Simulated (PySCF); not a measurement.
The aim was a calculation of C₄H₆, triplet, geometry from GFN2-xTB (a higher spin typed on purpose: for a closed-shell molecule this is an excited state) with B3LYP/6-31G, IEF-PCM(water) in PySCF.

PySCF was given this input:
```python
from pyscf import gto, scf, dft, solvent

mol = gto.Mole()
mol.atom = '''
    C     1.752156    0.251476   -0.687494
    C     0.650724   -0.063023    0.174551
    C    -0.687601    0.059309   -0.164420
    C    -1.725363   -0.245536    0.671225
    H     2.197628    1.231536   -0.690199
    H     2.198931   -0.497077   -1.319184
    H     0.876362   -0.427372    1.176344
    H    -0.915441    0.421177   -1.159399
    H    -2.747596   -0.133189    0.360350
    H    -1.549378   -0.608430    1.668917
'''
mol.basis = '6-31g'
mol.charge = 0
mol.spin = 2
mol.verbose = 3
mol.build()

mf = dft.UKS(mol)
mf.xc = 'b3lyp'
mf = mf.PCM()
mf.with_solvent.method = 'IEF-PCM'
mf.with_solvent.eps = 'water'
mf.kernel()
```

The log (banner, timings and long lists left out):

```
WARN: PCM is an experimental feature. It is still in testing.
Features and APIs may be changed in the future.

Traceback (most recent call last):
  File "input.py", line 27, in <module>
  File "<string>", line 2, in kernel
  File "site-packages/pyscf/scf/hf.py", line 2099, in scf
  File "site-packages/pyscf/scf/hf.py", line 132, in kernel
  File "site-packages/pyscf/solvent/_attach_solvent.py", line 88, in get_veff
  File "site-packages/pyscf/solvent/ddcosmo.py", line 764, in kernel
  File "site-packages/pyscf/solvent/pcm.py", line 470, in _get_vind
  File "site-packages/pyscf/solvent/pcm.py", line 433, in build
TypeError: unsupported operand type(s) for -: 'str' and 'float'
```

**Question.** What went wrong, and how is it mended?

**Answer.** Eps was given the solvent's name. The run stops with an error: `TypeError: unsupported operand type(s) for -: 'str' and 'float'`. Mend: 78.3553.
```diff
 mf.with_solvent.method = 'IEF-PCM'
-mf.with_solvent.eps = 'water'
+mf.with_solvent.eps = 78.3553
 mf.kernel()
```
The mended run converges to -155.87404 Eh.
